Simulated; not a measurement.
Reaction (redistribution): `C[Se][Sn]([CH3])([F])[Cl]` + `[OH][AlH][OH]` → `[CH3][Sn]([OH])([F])[Cl]` + `C[Se][AlH][OH]`

Gas-phase electronic energies from the program, PBE0-D4/def2-TZVP geometries. CBS: MP2 limit from def2 TZ/QZ plus the TZ coupled-cluster correction, frozen cores. This one scheme is used for every species. Functionals use def2-TZVPP. B3LYP here is the variant with VWN-RPA as its local correlation; programs differ in this. def2 core potentials past Kr. For Se, Sn outer-core shells are correlated without core-valence functions, which leaves a few kJ/mol of doubt a bond. Scalar relativity is left out up to krypton. One conformer a species, not always the lowest.

```json
{"level": "PBE0-D4", "ΔE (kcal/mol)": "18.4"}
{"level": "B3LYP", "ΔE (kcal/mol)": "19.0"}
```

Q: What does CCSD(T)/CBS give? (An estimate is asked.)

A: The calculation gave: +19.1 kcal/mol. The listed levels differ from it by -0.7, -0.1 kcal/mol.

Largest T1 diagnostic among the species: 0.013.

The D4 term adds +1.3 kcal/mol with B3LYP and +0.8 kcal/mol with PBE0; it sums over pairs of atoms, weighted by their polarisabilities, and B3LYP, whose exchange is more repulsive, gets the larger term.

CCSD(T)/CBS has its own doubt, a few kJ/mol and more with outer-core shells, so smaller differences from it don't rank the levels.

Wall-clock times of runs on species here: CCSD(T)/def2-TZVPP single point (4 runs), 2.7 s to 3.9 min each. They ran on 2 to 4 threads of Arm Neoverse V2 or Intel Xeon 6975P-C (where recorded), plus one NVIDIA H100 GPU for one of the runs. Some shared hosts and GPUs; development build.
